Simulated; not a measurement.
All-electron atom: the livermorium ion Lv7+ in [Xe] 4f14 5d10 5f14 6s1 6p6 6d10 (not the ground configuration). All-electron calculation, scalar-relativistic Kohn-Sham, r2SCAN, spin-polarised, spherical densities, finite nucleus; open shells are filled with parallel spins first (spin-orbit coupling, left out, can overturn this in heavy ions); meta-GGA in the generalised Kohn-Sham scheme; Fermi nuclear charge, rms radius 6.12 fm (estimated from 0.836 A^(1/3) + 0.57 fm). Program: a radial shooting solver on a logarithmic mesh with Libxc functionals.

Unscreened Slater integrals over Kohn-Sham orbitals (cm^-1). They are taken over the spin-up orbitals.

| integral | value |
|---|---|
| F0(6d,6d) | 152230 |
| F2(6d,6d) | 83174 |
| F4(6d,6d) | 57090 |
| F0(6d,6p) | 167360 |
| F2(6d,6p) | 86878 |
| G1(6d,6p) | 100730 |
| G3(6d,6p) | 64399 |
| F0(6d,5f) | 185780 |
| F2(6d,5f) | 61125 |
| F4(6d,5f) | 31599 |
| G1(6d,5f) | 18960 |
| G3(6d,5f) | 18356 |
| G5(6d,5f) | 15286 |
| F0(6d,6s) | 177100 |
| G2(6d,6s) | 48762 |
| F0(6p,6p) | 190840 |
| F2(6p,6p) | 105040 |
| F0(6p,5f) | 223250 |
| F2(6p,5f) | 90447 |
| G2(6p,5f) | 39325 |
| G4(6p,5f) | 32509 |
| F0(6p,6s) | 208130 |
| G1(6p,6s) | 119810 |
| F0(5f,5f) | 310480 |
| F2(5f,5f) | 159530 |
| F4(5f,5f) | 107220 |
| F6(5f,5f) | 80092 |
| F0(5f,6s) | 260540 |
| G3(5f,6s) | 66439 |
| F0(6s,6s) | 234730 |

The run behind this took 0.24 s of wall time on one thread (processor not recorded).
